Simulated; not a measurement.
Results of a calculation; reference values are marked as such.
U1.3+, configuration [Hg] 5f3 6p(up 3, down 2.7) 7s2 (fractional occupations, a model configuration).

Code: a radial shooting solver on a logarithmic mesh with Libxc functionals. Model: scalar-relativistic Kohn-Sham, BLYP, spin-polarised, spherical densities, finite nucleus; open shells are filled with parallel spins first (spin-orbit coupling, left out, can overturn this in heavy ions); Fermi nuclear charge, rms radius 5.8571 fm.

Energy parts (eV):
| part | energy |
|---|---|
| total | -760888.98 |
| kinetic | 893593.36 |
| electron-nucleus | -1923934.44 |
| Hartree | 282311.14 |
| exchange-correlation | -12859.05 |

Orbitals (lengths in bohr, moments of r in powers of bohr; <r^-3> diverges for s and p1/2; r(max) is where P^2 peaks):
| orbital | occ. | eigenvalue (eV) | r(max) | <1/r> | <r^-3> |
|---|---|---|---|---|---|
| 1s up | 1 | -115939.8 | 0.008131 | 122.5 | - |
| 1s down | 1 | -115939.7 | 0.008131 | 122.5 | - |
| 2s up | 1 | -21689.63 | 0.04832 | 28.89 | - |
| 2s down | 1 | -21689.62 | 0.04832 | 28.89 | - |
| 2p up | 3 | -18036.34 | 0.04127 | 24.15 | 47500 |
| 2p down | 3 | -18036.32 | 0.04127 | 24.15 | 47500 |
| 3s up | 1 | -5484.370 | 0.1367 | 10.65 | - |
| 3s down | 1 | -5484.100 | 0.1367 | 10.66 | - |
| 3p up | 3 | -4469.552 | 0.1395 | 9.320 | 11520 |
| 3p down | 3 | -4469.271 | 0.1395 | 9.320 | 11520 |
| 3d up | 5 | -3585.424 | 0.1140 | 8.648 | 1281 |
| 3d down | 5 | -3585.205 | 0.1140 | 8.648 | 1281 |
| 4s up | 1 | -1404.987 | 0.3045 | 4.650 | - |
| 4s down | 1 | -1404.797 | 0.3045 | 4.649 | - |
| 4p up | 3 | -1073.257 | 0.3254 | 4.093 | 3028 |
| 4p down | 3 | -1073.096 | 0.3254 | 4.092 | 3027 |
| 4d up | 5 | -738.2871 | 0.3285 | 3.697 | 306.7 |
| 4d down | 5 | -738.1123 | 0.3285 | 3.697 | 306.7 |
| 4f up | 7 | -383.2317 | 0.2854 | 3.353 | 68.45 |
| 4f down | 7 | -382.9617 | 0.2855 | 3.353 | 68.45 |
| 5s up | 1 | -320.5561 | 0.6334 | 2.094 | - |
| 5s down | 1 | -319.6353 | 0.6329 | 2.098 | - |
| 5p up | 3 | -218.1031 | 0.7039 | 1.806 | 713.7 |
| 5p down | 3 | -216.8794 | 0.7031 | 1.810 | 717.5 |
| 5d up | 5 | -110.0382 | 0.7972 | 1.495 | 58.63 |
| 5d down | 5 | -108.4737 | 0.7956 | 1.500 | 59.09 |
| 5f up | 3 | -14.3047 | 1.061 | 0.9335 | 5.653 |
| 5f down | 0 | -12.6078 | 1.059 | 0.9218 | 5.548 |
| 6s up | 1 | -58.9578 | 1.347 | 0.9000 | - |
| 6s down | 1 | -57.1387 | 1.348 | 0.8958 | - |
| 6p up | 3 | -33.9741 | 1.602 | 0.7220 | 119.3 |
| 6p down | 2.7 | -32.5084 | 1.610 | 0.7133 | 115.6 |
| 7s up | 1 | -12.0179 | 3.199 | 0.3540 | - |
| 7s down | 1 | -11.7339 | 3.249 | 0.3477 | - |

The highest occupied level is 7s down at -11.734 eV. The configuration is held as typed, so some empty levels lie below it. Summed over all electrons, <r^2> = 80.29 bohr^2, which gives a Langevin (diamagnetic) susceptibility term of -63.6 x 10^-6 cm^3/mol. Spin moment in Bohr magnetons: 3.3.

Timing: the calculation behind this took 0.29 s (wall time) on one thread (processor not recorded).
